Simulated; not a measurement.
Correlation energies from several functionals, in hartree. Species: Ag+ [Kr] 4d10; Ag [Kr] 4d10 5s1; Mc [Rn] 5f14 6d10 7s2 7p3. Method: non-relativistic Kohn-Sham, LDA (Slater exchange, Perdew-Wang correlation), spin-polarised, spherical densities, point nucleus; computed with a radial shooting solver on a logarithmic mesh with Libxc functionals. Every spin shell is full or empty, so the densities are truly spherical. Functionals are evaluated on that one density, not self-consistently.

functional      Ag+       Ag       Mc
PW92        -4.4104  -4.4411  -12.518
VWN5        -4.4299  -4.4608  -12.566
Wigner      -2.4687  -2.4924  -6.1793
PBEsol      -2.7784  -2.7997  -8.4605
LYP         -2.3445  -2.3654  -6.3915
AM05        -4.1054  -4.1324  -11.885
OP (B88)    -2.2815  -2.2946  -6.3068
TPSS        -2.4568  -2.4723  -7.6093
SCAN        -2.4504  -2.4770  -7.6722
r2SCAN      -2.4636  -2.4910  -7.6740

Time and hardware: 3 timed runs behind this took 0.3 to 0.53 s of wall time each, on one thread (processor not recorded).
